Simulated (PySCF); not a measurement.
Species: [WBr(CO)5]-, C5BrO5W (charge -1 and singlet state).
SMILES: `[O+]#[C-]->[W-]([Br])(<-[C-]#[O+])(<-[C-]#[O+])(<-[C-]#[O+])<-[C-]#[O+]`

The closed-shell ground state was solved at several levels (PySCF, density fitting, gas phase). Isolated species at its PBE0-D3(BJ)/def2-SVP geometry, gas phase. Atoms past krypton carry effective core potentials; spin–orbit coupling is left out. The geometry's basis has no diffuse functions, a weakness for an anion. No diffuse functions stand in pcSseg-1 (def2-TZVP on W), which bears on an anion's orbital energies.

```csv
level,basis functions,total energy (Eh),HOMO (eV),LUMO (eV),gap (eV)
B3LYP/pcSseg-1 (def2-TZVP on W),251,-3207.9271,-1.93,1.72,3.65
PBE0/pcSseg-1 (def2-TZVP on W),251,-3206.9400,-2.15,1.88,4.03
```

**Question.** What might PBE0/def2-SVPD (291 basis functions) give for the same quantities?

**Answer.** Total energy -3206.5334 Eh, HOMO -2.39 eV, LUMO 1.62 eV, gap 4.01 eV.

**Question.** Over all these levels, which gives the widest orbital gap and which the narrowest?

**Answer.** PBE0/pcSseg-1 (def2-TZVP on W) (global hybrid, 25 % exact exchange) has the widest, 4.03 eV, and B3LYP/pcSseg-1 (def2-TZVP on W) (global hybrid, 20 % exact exchange) the narrowest, 3.65 eV. The two share the basis. From the narrowest to the widest the HOMO moves by -0.22 eV and the LUMO by +0.16 eV.

Wall time of the runs with 12 atoms in the input: B3LYP/pcSseg-1 W:def2-TZVP NMR shielding, 73 s; PBE0/pcSseg-1 W:def2-TZVP NMR shielding, 99 s; TDDFT PBE0/def2-SVPD, 2.7 min. They ran on one thread of Arm Neoverse V1. The times give a sense of scale, and aren't a controlled comparison. The hosts were shared with other jobs, which can slow a run.
